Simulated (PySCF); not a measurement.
**A series of derivatives of CO[SiH](C)S**

Parent skeleton `[CH3:1][O:2][SiH:3]([CH3:4])[SH:5]`; one hydrogen on atom 4 is replaced by X. Hydrogens on one atom are averaged.

- PBE0/pcSseg-1 with gauge-including orbitals
- GFN2-xTB geometry
- program: PySCF
- no solvent, non-relativistic, a single conformation, fast rotation and ring inversion assumed for equivalent nuclei

Scale: ¹³C (186.93 ppm) and ²⁹Si (349.16 ppm) and ¹H (31.72 ppm) vs TMS; ¹⁷O (336.08 ppm) against H2O; ³³S (503.73 ppm) vs CS2 (reference shieldings calculated alike).

(1) Give δ (ppm) for X = SSiH3, tBu, isopropenyl, nPr, CHO, propynyl, SO3H, C(S)CH3, C2H5.

(2) Which position responds most, and to which substituents?

Results:

(1) 
```tsv
X	SMILES	C1	O2	Si3	C4	S5	H(C1)	H(Si3)	H(C4)	H(S5)
SSiH3	CO[Si@H](S)CS[SiH3]	51.4	34.3	0.5	19.2	-240.8	3.77	5.60	1.71	1.90
tBu	CO[Si@@H](S)CC(C)(C)C	53.4	16.2	1.7	42.3	-209.3	3.76	6.04	1.20	0.05
isopropenyl	C=C(C)C[Si@@H](S)OC	54.6	19.2	1.3	33.9	-245.0	3.84	5.69	1.93	1.26
nPr	CCCC[Si@H](S)OC	52.3	30.3	1.9	24.7	-220.4	3.83	5.17	0.89	0.19
CHO	CO[Si@@H](S)CC=O	53.2	13.7	-0.3	43.4	-221.4	3.77	5.78	2.31	0.93
propynyl	CC#CC[Si@H](S)OC	54.3	21.6	1.0	10.2	-246.8	3.82	5.70	1.88	1.30
SO3H	CO[Si@@H](S)CS(=O)(=O)O	53.3	16.9	6.2	48.5	-206.2	3.79	6.04	2.98	3.22
C(S)CH3	CO[Si@H](S)CC(C)=S	54.2	18.4	1.5	56.3	-248.0	3.86	5.63	3.52	0.24
C2H5	CCC[Si@@H](S)OC	52.7	27.5	4.5	23.2	-235.0	3.80	5.47	0.98	0.06
```

(2) C4: from 10.2 ppm with propynyl to 56.3 ppm with C(S)CH3.

Experimental scales use liquid or dissolved standards, which lie at an offset from isolated H2O (liquid H2O: subtract about 36 ppm).

Cost: 9 timed runs behind this (PBE0/pcSseg-1 NMR shielding; inputs of 15 to 25 atoms) took 45 to 90 s of wall time each (median 71 s), on one thread of various Arm Neoverse and Intel Xeon processors. The hosts were shared with other jobs, which can slow a run.
